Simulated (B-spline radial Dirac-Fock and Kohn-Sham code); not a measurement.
## Auger decay of the M2 hole in Cf⁵⁺

System: the Cf⁵⁺ ion, 1s2 2s2 2p6 3s2 3p6 3d10 4s2 4p6 4d10 4f14 5s2 5p6 5d10 5f7 6s2 6p6.

The computed values come from a B-spline atomic structure program: independent-particle radiative and Coulomb Auger rates from relativistic LDA hole-state orbitals, with Dirac-Fock energies. Kinetic energies are configuration averages from the vacuum level; the two-hole energies are estimated from single-hole states.

```
transition  kinetic energy (eV)  width (meV)  share (%)
   M2-M3N4                101.9          176        1.1
   M2-M4N2                102.9          854        5.5
   M2-M3N5                163.6          322        2.1
   M2-M5N2                339.1          956        6.2
   M2-M4N3                441.5          472        3.0
   M2-M3N6                559.0          471        3.0
   M2-M3N7                576.6          367        2.4
   M2-M4N4                742.7          274        1.8
   M2-M4N5                802.0          507        3.3
   M2-M4N6               1201.2         2690       17.4
   M2-M4N7               1215.5         4270       27.5
   M2-M4O1               1339.1          213        1.4
   M2-M4O2               1419.6          178        1.1
   M2-M4O7               1775.0          217        1.4
   M2-N2N5               3666.7          253        1.6
   M2-N6N7               5171.8          178        1.1
```

Coster-Kronig rates are the weakest part of this model and often come out 1.5 to 2.5 times too large. The listed channels hold 80 % of the non-radiative rate. Summed by principal shells, of 15.5 eV in all: MMN 76.6 %, MMO 10.0 %, MNN 9.0 %, MNO 2.7 %, MMP 1.1 %, MNP 0.3 %.
